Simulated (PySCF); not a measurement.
**A computed series [M(Cp)2]+**

Computed with PySCF 2.14.0, PBE0, def2-SVP on the ligands, density fitting, scalar-relativistic core potentials, no spin-orbit coupling, vacuum. Each member is relaxed from one template within its symmetry. Distances are means of the shortest metal–ligand contacts, charges and spins Mulliken's; removal energies are rigid, with the ligand's formal charge and no counterpoise, so too large; for an anion taken off a cation in vacuum most of it is the attraction of opposite charges, and multiply charged cations can part far more cheaply with an electron moved from ligand to metal. lcecp potentials hold a fixed number of 4f electrons in the core, out of states, spins and gaps. Ligands: Cp cyclopentadienyl.

```tsv
metal	basis on the metal	point group	M–Cp (Å)	charge on M (e)	removal of one Cp (eV)	unstable modes (below −25 cm⁻¹)
La	lcecp-1-SVP with ECP46	D5d	2.784	1.24	13.00	2
Eu	lcecp-1-SVP with ECP52	D5d	2.667	1.16	13.60	2
```

Question: What does the calculation give for Nd, lcecp-1-SVP with ECP49?

Answer: point group: D5d, M–Cp (Å): 2.703, charge on M (e): 1.19, removal of one Cp (eV): 13.35, unstable modes (below −25 cm⁻¹): 2.
```xyz
21

Nd    0.0000    0.0000    0.0000
C     0.0000    1.2069    2.4191
C    -1.1478    0.3730    2.4191
C    -0.7094   -0.9764    2.4191
C     0.7094   -0.9764    2.4191
C     1.1478    0.3730    2.4191
H     0.0000    2.2976    2.4765
H    -2.1852    0.7100    2.4765
H    -1.3505   -1.8588    2.4765
H     1.3505   -1.8588    2.4765
H     2.1852    0.7100    2.4765
C     0.0000   -1.2069   -2.4191
C    -1.1478   -0.3730   -2.4191
C    -0.7094    0.9764   -2.4191
C     0.7094    0.9764   -2.4191
C     1.1478   -0.3730   -2.4191
H     0.0000   -2.2976   -2.4765
H    -2.1852   -0.7100   -2.4765
H    -1.3505    1.8588   -2.4765
H     1.3505    1.8588   -2.4765
H     2.1852   -0.7100   -2.4765
```

Members with unstable modes aren't minima as they stand: saddle points kept by symmetry or, where the modes are soft, flat surfaces and noise. One start shape was tried for each, so a minimum needn't be the lowest isomer.

Cost: 12 timed runs behind this (inputs of 21 atoms) took 18 s to 3.4 min of wall time each (median 75 s), on 4 threads of various Arm Neoverse and Intel Xeon processors. The hosts were shared, so the times are rough.
